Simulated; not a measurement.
`B[SiH](C)Cl` + `BS` → `BS[SiH](C)Cl` + BH₃ at 500 K and 1 bar (cleavage of the Si–B bond).

Isolated molecules relaxed with PBE0-D4/def2-TZVP; ΔE leaves out vibrations. CCSD(T)/CBS is the MP2 limit (def2-TZVPP, def2-QZVPP) plus CCSD(T) − MP2 in def2-TZVPP, frozen cores. This one scheme is used for every species. Each species was taken in one conformer, which may not be the lowest.

```json
{"species": "`B[SiH](C)Cl`", "CCSD(T)/CBS energy (Eh)": "-815.33808", "H − E (kJ/mol)": "222.2", "S (J/(mol·K))": "405.5"}
{"species": "`BS`", "CCSD(T)/CBS energy (Eh)": "-424.38198", "H − E (kJ/mol)": "102.0", "S (J/(mol·K))": "273.9"}
{"species": "`BS[SiH](C)Cl`", "CCSD(T)/CBS energy (Eh)": "-1213.19788", "H − E (kJ/mol)": "238.1", "S (J/(mol·K))": "443.7"}
{"species": "BH₃", "CCSD(T)/CBS energy (Eh)": "-26.55200", "H − E (kJ/mol)": "86.8", "S (J/(mol·K))": "208.8"}
```

H − E and S are ideal-gas, rigid-rotor, harmonic terms from PBE0-D4/def2-TZVP, for one conformer and one mirror image of each species. 1 Eh = 2625.50 kJ/mol, R = 8.31446 J/(mol·K).

Question: By hand: ΔE, ΔH, ΔS and ΔG.

Answer: ΔE = (-1213.19788) + (-26.55200) − (-815.33808) − (-424.38198) = -0.02982 Eh = -78.3 kJ/mol. Δ(H − E) = 238.1 + 86.8 − 222.2 − 102.0 = 0.7, so ΔH = -77.6 kJ/mol. ΔS = 443.7 + 208.8 − 405.5 − 273.9 = -26.9 J/(mol·K). ΔG = -77.6 − 500 × (-26.9)/1000 = -64.1 kJ/mol.

Question: By hand: the equilibrium constant, and the temperature at which ΔG would vanish if ΔH and ΔS stayed fixed.

Answer: log₁₀ K = −ΔG/(RT ln 10) = 6.7. ΔG = 0 at ΔH/ΔS = 2885 K, far beyond where these terms or the molecules hold.

ΔH outweighs TΔS. A doubt of 5 kJ/mol in ΔE shifts log₁₀ K by 0.5 here. Other conformers and mirror images would add mixing entropy, several J/(mol·K) or more a flexible species. Modes under 60 cm⁻¹, often nearly free rotors, make the harmonic entropy too high. These are equilibria of isolated gas molecules and say nothing of rates. Largest T1 diagnostic: 0.015 (customary marks: 0.02 for closed shells, 0.045 for open ones).

Wall times of runs on species here (4 to 11 atoms): PBE0-D4/def2-TZVPP single point (4 runs), 0.45 to 4.1 s each on 2 to 4 threads; CCSD(T)/def2-QZVPP single point (2 runs), 4.6 to 12 s each on 2 threads; PBE0-D4/def2-TZVP relaxation (4 runs), 2 to 86 s each on 2 to 4 threads; MP2/def2-QZVPP single point (2 runs), 21 to 27 s each on 2 to 4 threads; CCSD(T)/def2-TZVPP single point (4 runs), 0.85 s to 2.4 min each on 2 to 4 threads; PBE0-D4/def2-TZVP vibrational analysis (4 runs), 3.5 s to 2.7 min each on 2 to 4 threads. They ran on AMD EPYC 7R13 or Arm Neoverse V2 (where recorded). Some hosts were shared with other jobs. The program was a development build.
